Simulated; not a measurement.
All-electron atom: Lr LXXVII in [Ar] 3d9 (the NIST ground configuration). Calculated with a radial shooting solver on a logarithmic mesh with Libxc functionals: scalar-relativistic Kohn-Sham, SCAN, spin-polarised, spherical densities, finite nucleus; open shells are filled with parallel spins first (spin-orbit coupling, left out, can overturn this in heavy ions); meta-GGA in the generalised Kohn-Sham scheme; Fermi nuclear charge, rms radius 5.95 fm (estimated from 0.836 A^(1/3) + 0.57 fm).

Unscreened Slater integrals over Kohn-Sham orbitals (eV). They are taken over the spin-up orbitals.

integral    value
F0(3d,3d)  213.23
F2(3d,3d)  109.79
F4(3d,3d)  70.925
F0(3d,3p)  200.11
F2(3d,3p)  96.179
G1(3d,3p)  104.22
G3(3d,3p)  69.366
F0(3d,3s)  205.34
G2(3d,3s)  88.497
F0(3p,3p)  192.89
F2(3p,3p)  95.749
F0(3p,3s)  196.82
G1(3p,3s)  128.09
F0(3s,3s)  201.48

Derived for the open shells (J is the average intra-shell exchange parameter used in DFT+U). 3d: Racah B = F2/49 - 5 F4/441 = 1.437 eV, C = 35 F4/441 = 5.629 eV, C/B = 3.92, F4/F2 = 0.646, J = (F2 + F4)/14 = 12.91 eV.

The run behind this took 0.15 s of wall time on one thread (processor not recorded).
